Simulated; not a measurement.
Task: All-electron atom: Fm36+ in [Kr] 4d10 4f14 5s2 5p2 (the NIST ground configuration). All-electron calculation, scalar-relativistic Kohn-Sham, BLYP, spin-polarised, spherical densities, finite nucleus; open shells are filled with parallel spins first (spin-orbit coupling, left out, can overturn this in heavy ions); Fermi nuclear charge, rms radius 5.89 fm (estimated from 0.836 A^(1/3) + 0.57 fm). Program: a radial shooting solver on a logarithmic mesh with Libxc functionals. Some entries of the table are withheld. Estimate them.

| orbital | occ. | eigenvalue (eV) | r(max) (bohr) | <r^2> (bohr^2) |
|---|---|---|---|---|
| 1s up | 1 | -143768.1 | 0.006920 | 0.0002050 |
| 1s down | 1 | -143767.3 | 0.006920 | 0.0002050 |
| 2s up | 1 | -28737.30 | 0.04225 | 0.003025 |
| 2s down | 1 | -28736.83 | 0.04225 | 0.003025 |
| 2p up | 3 | -23336.14 | 0.03706 | 0.002842 |
| 2p down | 3 | -23335.45 | 0.03707 | 0.002842 |
| 3s up | 1 | -8296.183 | 0.1202 | 0.01937 |
| 3s down | 1 | -8295.625 | 0.1202 | 0.01937 |
| 3p up | 3 | -6822.921 | 0.1251 | 0.02151 |
| 3p down | 3 | -6822.322 | 0.1251 | 0.02151 |
| 3d up | 5 | -5709.263 | 0.1027 | 0.01803 |
| 3d down | 5 | -5708.682 | 0.1027 | 0.01803 |
| 4s up | 1 | -3020.905 | 0.2656 | 0.08652 |
| 4s down | 1 | -3019.923 | 0.2656 | 0.08649 |
| 4p up | 3 | -2535.121 | 0.2873 | 0.1026 |
| 4p down | 3 | -2534.043 | 0.2874 | 0.1025 |
| 4d up | 5 | -2106.873 | (1) | 0.1091 |
| 4d down | 5 | -2105.655 | (2) | 0.1089 |
| 4f up | 7 | -1679.113 | 0.2448 | 0.09960 |
| 4f down | 7 | -1677.897 | 0.2447 | 0.09932 |
| 5s up | 1 | -1463.994 | 0.5214 | 0.3079 |
| 5s down | 1 | -1458.190 | 0.5204 | 0.3073 |
| 5p up | 2 | (3) | 0.5707 | 0.3666 |
| 5p down | 0 | (4) | 0.5699 | 0.3668 |

Result: 
(1) 4d up r(max) (bohr): 0.2887
(2) 4d down r(max) (bohr): 0.2887
(3) 5p up eigenvalue (eV): -1282.717
(4) 5p down eigenvalue (eV): -1276.433

The run behind this took 0.34 s of wall time on one thread (processor not recorded).
